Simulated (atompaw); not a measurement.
Plane-wave convergence, PAW (atompaw) potential for Ir (Z = 77)

| Property | Result |
| --- | --- |
| Element | iridium |
| Generator | atompaw 4.2.0.5 |
| Type | PAW |
| Functional | PBE |
| Relativity | scalar-relativistic |
| Frozen core | [Kr] 4d10 4f14 |
| Valence charge | 17 |
| Reference configuration | 5s2 5p6 5d7 6s2 6p0 |
| Partial waves | 5s (bound): rc 1.35 bohr; 6s (bound): rc 1.80 bohr; 5p (bound): rc 1.85 bohr; 6p (bound, empty): rc 2.10 bohr; 5d (bound): rc 2.10 bohr; 5d channel at -0.2 Ry: rc 2.10 bohr |
| Local potential | bessel scheme, radius 1.85 bohr |
| Core correction | smooth core density matched at 2.00 bohr |
| Augmentation charge | besselshape compensation charge, radius 2.10 bohr; PAW radius 2.10 bohr; waves and projectors: modrrkj vanderbiltortho |

The pseudo-atom Hamiltonian at the reference potential is diagonalised in spherical Bessel functions j_l(qr) that vanish at 20 bohr, with q² up to the cutoff. All-electron valence levels (Ry): 5s -7.2018, 6s -0.4653, 5p -4.0203, 6p -0.0894, 5d -0.5253.

Q: How do the lowest levels (Ry) of each channel move with the cutoff, and are there ghosts?

A:

| cutoff (Ry) | s #1 | s #2 | s #3 | p #1 | p #2 | d #1 | d #2 | f #1 | f #2 | Σ f·Δε (mRy) |
| --- | --- | --- | --- | --- | --- | --- | --- | --- | --- | --- |
| 8 | -6.4731 | -0.3960 | 0.0105 | -3.2170 | -0.0534 | -0.3667 | 0.0664 | 0.1135 | 0.2381 | 7526.8 |
| 10 | -6.8334 | -0.4335 | 0.0076 | -3.6270 | -0.0695 | -0.4471 | 0.0658 | 0.1135 | 0.2381 | 3707.9 |
| 15 | -7.1426 | -0.4621 | 0.0055 | -3.9909 | -0.0874 | -0.5120 | 0.0654 | 0.1135 | 0.2381 | 394.9 |
| 18 | -7.1929 | -0.4651 | 0.0053 | -4.0132 | -0.0888 | -0.5228 | 0.0654 | 0.1135 | 0.2381 | 79.0 |
| 25 | -7.2004 | -0.4652 | 0.0053 | -4.0183 | -0.0893 | -0.5252 | 0.0654 | 0.1135 | 0.2381 | 16.6 |
| 30 | -7.2005 | -0.4653 | 0.0053 | -4.0191 | -0.0893 | -0.5253 | 0.0654 | 0.1135 | 0.2381 | 10.1 |
| 35 | -7.2011 | -0.4653 | 0.0053 | -4.0199 | -0.0893 | -0.5253 | 0.0653 | 0.1135 | 0.2381 | 4.0 |
| 45 | -7.2017 | -0.4653 | 0.0053 | -4.0201 | -0.0893 | -0.5253 | 0.0653 | 0.1135 | 0.2381 | 1.6 |
| 50 | -7.2018 | -0.4653 | 0.0053 | -4.0202 | -0.0893 | -0.5253 | 0.0652 | 0.1135 | 0.2381 | 1.2 |
| 60 | -7.2018 | -0.4653 | 0.0053 | -4.0202 | -0.0893 | -0.5253 | 0.0652 | 0.1135 | 0.2381 | 0.4 |
| 70 | -7.2018 | -0.4653 | 0.0053 | -4.0203 | -0.0893 | -0.5253 | 0.0652 | 0.1135 | 0.2381 | 0.3 |
| 400 | -7.2018 | -0.4653 | 0.0053 | -4.0203 | -0.0893 | -0.5253 | 0.0652 | 0.1135 | 0.2381 | 0.0 |

Result: no extra level below or beside the all-electron valence levels (s, p, d, f tested); 10 mRy is reached at 35 Ry and 1 mRy at 55 Ry.

Run time: the atompaw run behind this took 9.7 s of wall time on one thread (processor not recorded).
